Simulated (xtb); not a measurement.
xtb input (GFN2-xTB):

```bash
xtb mol.xyz --gfn 2 --sp --chrg 1 --uhf 2
```
mol.xyz:
```
3

O     -0.00000000    -0.00000000    -1.13481261
C      0.00000000     0.00000000     0.04054995
N      0.00000000     0.00000000     1.26217160
```

End of the output:

```
         :::::::::::::::::::::::::::::::::::::::::::::::::::::
         ::                     SUMMARY                     ::
         :::::::::::::::::::::::::::::::::::::::::::::::::::::
         :: total energy              -8.355437440779 Eh    ::
         :: gradient norm              0.111022804749 Eh/a0 ::
         :: HOMO-LUMO gap              7.070062800343 eV    ::
         ::.................................................::
         :: SCC energy                -8.462824182335 Eh    ::
         :: -> isotropic ES            0.194871008212 Eh    ::
         :: -> anisotropic ES         -0.010973874901 Eh    ::
         :: -> anisotropic XC          0.015520966155 Eh    ::
         :: -> dispersion             -0.000565319837 Eh    ::
         :: repulsion energy           0.107386741556 Eh    ::
         :: add. restraining           0.000000000000 Eh    ::
         :: total charge               0.999999999997 e     ::
         :::::::::::::::::::::::::::::::::::::::::::::::::::::

           -------------------------------------------------
          |                Property Printout                |
           -------------------------------------------------

    * Orbital Energies and Occupations

         #    Occupation            Energy/Eh            Energy/eV
      -------------------------------------------------------------
         1        2.0000           -1.1435424             -31.1174
         2        2.0000           -1.0744673             -29.2377
         3        2.0000           -0.9800817             -26.6694
Note: The following floating-point exceptions are signalling: IEEE_DENORMAL
normal termination of xtb
         4        2.0000           -0.9800817             -26.6694
         5        2.0000           -0.9660872             -26.2886
         6        1.8521           -0.8471498             -23.0521
         7        1.0740           -0.8430852             -22.9415
         8        1.0740           -0.8430852             -22.9415 (HOMO)
         9                         -0.5832652             -15.8715 (LUMO)
        10                         -0.5832652             -15.8715
        11                         -0.1336315              -3.6363
        12                          0.7455680              20.2879
      -------------------------------------------------------------
                  HL-Gap            0.2598200 Eh            7.0701 eV
             Fermi-level           -0.7793308 Eh          -21.2067 eV

     #   Z          covCN         q      C6AA      α(0)
     1   8 O        0.856     0.255    12.101     4.664
     2   6 C        1.766     0.403    22.552     7.678
     3   7 N        0.911     0.342    15.938     5.774

 Mol. C6AA /au·bohr⁶  :        148.448366
 Mol. C8AA /au·bohr⁸  :       3568.931824
 Mol. α(0) /au        :         18.115999

Wiberg/Mayer (AO) data.
largest (>0.10) Wiberg bond orders for each atom

 ---------------------------------------------------------------------------
     #   Z sym  total        # sym  WBO       # sym  WBO       # sym  WBO
 ---------------------------------------------------------------------------
     1   8 O    2.546 --     2 C    2.168     3 N    0.377
     2   6 C    3.901 --     1 O    2.168     3 N    1.733
     3   7 N    2.110 --     2 C    1.733     1 O    0.377
 ---------------------------------------------------------------------------

Topologies differ in total number of bonds
Writing topology from bond orders to xtbtopo.mol

molecular dipole:
                 x           y           z       tot (Debye)
 q only:        0.000       0.000       0.300
   full:       -0.000      -0.000       0.159       0.403
molecular quadrupole (traceless):
                xx          xy          yy          xz          yz          zz
 q only:       -1.561       0.000      -1.561       0.000       0.000       3.121
  q+dip:       -1.251       0.000      -1.251      -0.000      -0.000       2.503
   full:       -0.183      -0.000      -0.183      -0.000      -0.000       0.366

           -------------------------------------------------
          | TOTAL ENERGY               -8.355437440779 Eh   |
          | GRADIENT NORM               0.111022804749 Eh/α |
          | HOMO-LUMO GAP               7.070062800343 eV   |
           -------------------------------------------------

------------------------------------------------------------------------
------------------------------------------------------------------------
 total:
 SCF:
```
